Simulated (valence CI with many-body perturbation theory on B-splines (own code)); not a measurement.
## E1 transitions of Ds6+

Method: valence CI with perturbative core correlation (CI+MBPT): four valence electrons over a frozen Dirac-Fock core [Rn] 5f14, radial functions for each j: 7 s, 7 p, 8 d, 6 f, 4 g, 1 h, with the one-electron correlation potential Σ1, the two-electron term Σ2, the three-electron term Σ3, Breit, model QED; selected CI, second order for the rest, scaled by the run's own slope (own B-spline code, finite nucleus).

No measured spectrum was set against this ion. As an estimate, terms of the open shell hold to 2 to 4 % of their energy, and close levels can change places; different configurations can be misplaced against each other by 1,000 to 8,000 cm⁻¹. The list stops below the first excitations out of the core. The start configuration was taken from a lighter ion of the sequence.

Lines 1 to 50 of 600 in falling wavelength, among levels below 33.466 eV, chosen from the strongest by gf and those to the six lowest levels. Wavelengths and rates use the calculated energies, so an error of 2000 cm⁻¹ moves a line at 139.2 nm by 2.8 % and its rate by three times that or more. Electric multipoles are in the length gauge, E1 and E2 with the static RPA response of the core. Weak lines are less certain than strong ones. Lines between different terms over intervals too small for the method are left out, as are lines whose strength nearly cancels. Where a level lies close to another of its J and parity, the split of strength between their lines is uncertain. The highest levels of a list are the least certain.

Levels are named by their leading jj configuration (3d3/2^4 stands for four electrons in 3d with j = 3/2), which in mixed levels can hold well under half, so a name can repeat and another be missing. Letters in brackets count levels of one name in rising energy.

```tsv
λ vac (nm)	Upper	Lower	A (s⁻¹)	log gf	Branch %
139.2	(6d3/2^2 6d5/2 7p1/2) J=3 [a]	(6d3/2^2 6d5/2 7s) J=2 [b]	6.99e+07	-0.85	3.6
137.6	(6d5/2^3 7p1/2) J=2 [a]	(6d5/2^3 7s) J=2 [b]	6.28e+07	-1.05	0.9
137.4	(6d3/2^2 6d5/2 7p3/2) J=4 [b]	(6d3/2 6d5/2 7s^2) J=3	7.29e+07	-0.73	0.9
134.5	(6d3/2^2 7s 7p1/2) J=1 [b]	(6d3/2^2 7s^2) J=0	1.59e+08	-0.89	2.5
132.8	(6d3/2^2 6d5/2 7p1/2) J=3 [c]	(6d3/2 6d5/2^2 7s) J=2 [a]	4.70e+07	-1.06	1.0
131.9	(6d3/2^2 7s 7p1/2) J=3	(6d3/2^2 7s^2) J=2	2.12e+08	-0.41	4.9
131.9	(6d3/2^2 6d5/2 7p1/2) J=1 [a]	(6d3/2^2 6d5/2 7s) J=2 [b]	1.06e+08	-1.08	4.1
131.8	(6d3/2 6d5/2^2 7p1/2) J=2 [a]	(6d3/2 6d5/2^2 7s) J=1 [b]	1.74e+08	-0.64	5.5
131.7	(6d3/2^2 7s 7p1/2) J=1 [a]	(6d3/2^2 7s^2) J=2	1.77e+08	-0.86	1.8
131.0	(6d3/2 6d5/2 7s 7p1/2) J=4	(6d3/2 6d5/2 7s^2) J=3	7.65e+07	-0.75	0.7
130.8	(6d3/2 6d5/2^2 7p1/2) J=3 [b]	(6d3/2 6d5/2^2 7s) J=2 [c]	2.37e+08	-0.37	6.5
130.2	(6d3/2^2 6d5/2 7p1/2) J=4 [a]	(6d3/2^2 6d5/2 7s) J=3 [b]	2.10e+08	-0.32	9.9
130.1	(6d3/2^2 6d5/2 7p1/2) J=2 [b]	(6d3/2^2 6d5/2 7s) J=1 [b]	7.19e+07	-1.04	1.5
129.4	(6d3/2^2 6d5/2 7p1/2) J=5	(6d3/2^2 6d5/2 7s) J=4 [b]	2.11e+08	-0.24	11.2
128.7	(6d3/2 6d5/2^2 7p1/2) J=4 [c]	(6d3/2 6d5/2^2 7s) J=3 [d]	2.71e+08	-0.22	5.4
128.0	(6d3/2^2 6d5/2 7p1/2) J=2 [c]	(6d3/2^2 6d5/2 7s) J=2 [c]	1.31e+08	-0.79	2.3
127.7	(6d3/2 6d5/2^2 7p1/2) J=2 [b]	(6d3/2 6d5/2^2 7s) J=2 [b]	1.51e+08	-0.73	2.8
127.0	(6d3/2 6d5/2 7s 7p1/2) J=3	(6d5/2^3 7s) J=2 [b]	8.34e+07	-0.85	1.7
125.5	(6d3/2^3 7p1/2) J=2	(6d3/2^3 7s) J=2	1.91e+08	-0.65	18.5
125.2	(6d3/2^2 6d5/2 7p1/2) J=3 [c]	(6d3/2^2 6d5/2 7s) J=2 [c]	2.25e+08	-0.43	4.6
124.5	(6d3/2 6d5/2^2 7p1/2) J=3 [d]	(6d3/2 6d5/2^2 7s) J=3 [d]	1.39e+08	-0.65	1.7
123.8	(6d3/2 6d5/2^2 7p1/2) J=2 [c]	(6d3/2 6d5/2^2 7s) J=2 [c]	1.22e+08	-0.85	2.5
123.8	(6d3/2 6d5/2^2 7p1/2) J=5 [a]	(6d3/2 6d5/2^2 7s) J=4 [b]	3.40e+08	-0.07	9.4
123.5	(6d3/2^2 6d5/2 7p3/2) J=3 [e]	(6d5/2^3 7s) J=2 [b]	1.02e+08	-0.79	0.9
123.5	(6d5/2^3 7p1/2) J=4	(6d5/2^3 7s) J=4	1.75e+08	-0.44	2.7
123.4	(6d3/2^2 7s 7p1/2) J=2 [b]	(6d3/2^2 7s^2) J=2	1.66e+08	-0.72	1.7
123.3	(6d3/2^2 6d5/2 7p1/2) J=1 [b]	(6d3/2^2 6d5/2 7s) J=0	1.16e+08	-1.10	1.6
122.8	(6d3/2^2 6d5/2 7p1/2) J=2 [b]	(6d3/2^2 6d5/2 7s) J=2 [b]	1.38e+08	-0.81	2.8
122.8	(6d3/2 6d5/2^2 7p1/2) J=4 [a]	(6d3/2 6d5/2^2 7s) J=3 [a]	2.60e+08	-0.28	7.5
122.5	(6d3/2^2 6d5/2 7p1/2) J=3 [b]	(6d3/2^2 6d5/2 7s) J=4 [b]	6.32e+07	-1.00	1.2
122.2	(6d3/2 6d5/2^2 7p1/2) J=5 [a]	(6d3/2 6d5/2^2 7s) J=6	4.42e+07	-0.96	1.2
122.1	(6d3/2 6d5/2^2 7p1/2) J=3 [a]	(6d3/2 6d5/2^2 7s) J=3 [a]	1.84e+08	-0.54	3.8
121.8	(6d3/2 6d5/2^2 7p1/2) J=2 [d]	(6d3/2 6d5/2^2 7s) J=1 [c]	3.27e+08	-0.44	6.1
121.1	(6d3/2 6d5/2^2 7p1/2) J=6	(6d3/2 6d5/2^2 7s) J=5 [b]	4.41e+08	0.10	11.2
120.8	(6d3/2^2 6d5/2 7p1/2) J=3 [b]	(6d3/2^2 6d5/2 7s) J=3 [b]	1.67e+08	-0.59	3.1
120.5	(6d3/2 6d5/2^2 7p1/2) J=1 [b]	(6d3/2 6d5/2^2 7s) J=1 [b]	1.25e+08	-1.09	1.8
120.5	(6d3/2 6d5/2^2 7p1/2) J=3 [b]	(6d3/2 6d5/2^2 7s) J=3 [c]	1.99e+08	-0.52	5.4
120.3	(6d3/2^2 6d5/2 7p1/2) J=4 [a]	(6d3/2^2 6d5/2 7s) J=5	8.91e+07	-0.76	4.2
120.3	(6d3/2 6d5/2^2 7p1/2) J=4 [b]	(6d3/2 6d5/2^2 7s) J=4 [b]	2.12e+08	-0.38	3.3
120.0	(6d3/2^2 6d5/2 7p1/2) J=1 [b]	(6d3/2^2 6d5/2 7s) J=1 [b]	1.95e+08	-0.90	2.7
119.5	(6d3/2^2 6d5/2 7p3/2) J=1 [b]	(6d5/2^3 7s) J=2 [a]	1.50e+08	-1.02	1.4
119.4	(6d3/2 6d5/2^2 7p1/2) J=3 [c]	(6d3/2 6d5/2^2 7s) J=2 [b]	3.27e+08	-0.31	5.3
119.3	(6d5/2^3 7p1/2) J=2 [a]	(6d5/2^3 7s) J=2 [a]	1.97e+08	-0.68	2.7
119.3	(6d3/2^2 6d5/2 7p1/2) J=2 [a]	(6d3/2^2 6d5/2 7s) J=2 [a]	2.33e+08	-0.60	9.1
119.2	(6d5/2^3 7p1/2) J=5	(6d5/2^3 7s) J=4	4.58e+08	0.03	8.9
119.2	(6d3/2 6d5/2^2 7p1/2) J=2 [d]	(6d3/2 6d5/2^2 7s) J=2 [d]	3.44e+08	-0.44	6.4
119.2	(6d3/2^2 6d5/2 7p1/2) J=3 [a]	(6d3/2^2 6d5/2 7s) J=2 [a]	1.73e+08	-0.59	8.8
118.7	(6d3/2^2 6d5/2 7p1/2) J=4 [a]	(6d3/2 6d5/2^3) J=4 [b]	5.15e+07	-1.01	2.4
118.5	(6d3/2 6d5/2^2 7p1/2) J=2 [a]	(6d3/2 6d5/2^2 7s) J=2 [a]	2.20e+08	-0.64	6.9
118.5	(6d5/2^3 7p1/2) J=2 [a]	(6d5/2^3 7s) J=1	2.79e+08	-0.53	3.8
```

(1) How does gf follow from A for the line at 128.0 nm?

Answers

(1) gf = 1.4992 × (2J+1)_upper × A / σ², with σ = 78100 cm⁻¹ and 2J+1 = 5: gf = 0.161.

The run behind this needed 5.1 min of wall time on one thread of Arm Neoverse V1. The host was shared with other jobs.
